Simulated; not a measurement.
Consider the formal exchange of groups at the Si–S bond: `[SiH3]SS[SiH3]` + `[CH]1=[CH][GeH2]1` → `[SiH3][C]1=[CH][GeH2]1` + `[SiH3]SS`.

Program: an electronic-structure code. Geometries: PBE0-D4/def2-TZVP. ΔE: electronic, gas phase. CCSD(T)/CBS adds triple-zeta CCSD(T) − MP2 to the extrapolated MP2 energy (def2 sets, frozen cores). Functionals use def2-TZVPP. B3LYP here is the variant with VWN-RPA as its local correlation; programs differ in this. For Ge outer-core shells are correlated without core-valence functions, which leaves a few kJ/mol of doubt a bond. Scalar relativity is left out up to krypton. Each species was taken in one conformer, which may not be the lowest.

**Question.** Is it downhill or uphill in electronic energy at CCSD(T)/CBS, and by how much? (Best estimate.)

**Answer.** The calculation gave: Uphill: ΔE = +8.7 kcal/mol.

**Question.** What do these levels give: r2SCAN-D4, PBE0-D4, B3LYP-D4, ωB97X-V, PBE, r2SCAN, HF/def2-TZVPP, MP2/def2-TZVPP, CCSD/def2-TZVPP, CCSD(T)/def2-TZVPP, MP2/def2-QZVPP, MP2/CBS(def2)? (An estimate is asked.)

**Answer.** Computed: r2SCAN-D4 8.7, PBE0-D4 9.2, B3LYP-D4 8.3, ωB97X-V 8.7, PBE 8.3, r2SCAN 8.6, HF/def2-TZVPP 7.4, MP2/def2-TZVPP 8.6, CCSD/def2-TZVPP 7.9, CCSD(T)/def2-TZVPP 8.1, MP2/def2-QZVPP 8.9, MP2/CBS(def2) 9.2 kcal/mol.

Largest T1 diagnostic among the species: 0.013.

In def2-TZVPP, CCSD(T) changes the Hartree–Fock value by +0.7 kcal/mol (the triples alone add +0.3 kcal/mol) and MP2 changes it by +1.2 kcal/mol. The D4 term adds +1.1 kcal/mol with B3LYP and +0.6 kcal/mol with PBE0; it sums over pairs of atoms, weighted by their polarisabilities, and B3LYP, whose exchange is more repulsive, gets the larger term.

Wall times of runs on species here (7 to 10 atoms): PBE0-D4/def2-TZVPP single point (4 runs), 2.2 to 2.9 s each on 2 to 4 threads; r2SCAN-D4/def2-TZVPP single point (4 runs), 2.8 to 5 s each on 2 to 4 threads; PBE0-D4/def2-TZVP relaxation (4 runs), 13 to 21 s each on 2 to 4 threads; PBE0-D4/def2-TZVP vibrational analysis (2 runs), 71 to 72 s each on 2 threads. They ran on Arm Neoverse V1 or Intel Xeon 6975P-C. The hosts were shared, and the program was a development build.
